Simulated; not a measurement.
Reactions of `[SiH3][CH2][GaH][SH]`.

Computed with an electronic-structure code on PBE0-D4/def2-TZVP structures; ΔE is electronic, products minus reactants. CBS: MP2 limit from def2 TZ/QZ plus the TZ coupled-cluster correction, frozen cores. This one scheme is used for every species. DFT in def2-TZVPP. def2 core potentials past Kr. For Ga, Ge, Se, Sn outer-core shells are correlated without core-valence functions, which leaves a few kJ/mol of doubt a bond. Scalar relativity is left out up to krypton. Each species was taken in one conformer, which may not be the lowest.

| reaction | PBE0-D4 (kJ/mol) | r2SCAN-D4 (kJ/mol) | B2PLYP (kJ/mol) |
| --- | --- | --- | --- |
| `[SiH3][CH2][GaH][SH]` + NH₃ → `NC[SiH3]` + `[SH][GaH2]` | 98 | 101 | 97 |
| `[SiH3][CH2][GaH][SH]` + `C#CO` → `C#COC[SiH3]` + `[SH][GaH2]` | 106 | 103 | 100 |
| `[SiH3][CH2][GaH][SH]` + `OC1=CS1` → `[SiH3]OC1=CS1` + `[CH3][GaH][SH]` | -75 | -82 | -90 |
| `[SiH3][CH2][GaH][SH]` + `N[SiH](O)S` → `N[SiH](O)S[SiH3]` + `[CH3][GaH][SH]` | -57 | -58 | -56 |
| `[SiH3][CH2][GaH][SH]` + silanol → `[SiH3][O][GaH][SH]` + `C[SiH3]` | -72 | -80 | -84 |
| `[SiH3][CH2][GaH][SH]` + `[GaH2][GeH3]` → `[SiH3][GeH2][GaH2]` + `[CH3][GaH][SH]` | -24 | -22 | -20 |
| `[SiH3][CH2][GaH][SH]` + `[SH][SnH3]` → `[SiH3][S][SnH3]` + `[CH3][GaH][SH]` | -57 | -57 | -56 |
| `[SiH3][CH2][GaH][SH]` + `N=C[SeH]` → `[SiH3]/N=C\[SeH]` + `[CH3][GaH][SH]` | -35 | -42 | -44 |
| `[SiH3][CH2][GaH][SH]` + `[NH2][SnH]([OH])[F]` → `[NH2][SnH]([F])[O][SiH3]` + `[CH3][GaH][SH]` | -84 | -92 | -99 |
| `[SiH3][CH2][GaH][SH]` + HCl → `[SH][GaH][Cl]` + `C[SiH3]` | -120 | -125 | -127 |

Task: Give the CCSD(T)/CBS values in the same order. (Best estimate.)

Result: Computed: 108, 112, -83, -54, -73, -18, -56, -35, -94, -114 kJ/mol.

Largest T1 diagnostic: 0.014, for `[NH2][SnH]([OH])[F]`.

Wall-clock times of runs on species here (2 to 12 atoms): PBE0-D4/def2-TZVPP single point (24 runs), 0.2 to 5.5 s each on 2 to 4 threads; PBE0-D4/def2-TZVP vibrational analysis (20 runs), 1.5 s to 2.8 min each on 2 to 4 threads, plus one NVIDIA H100 GPU for 2 of the runs. They ran on various AMD EPYC and Arm Neoverse processors (where recorded). Some hosts and some GPUs were shared, so the times are rough. The program was a development build.
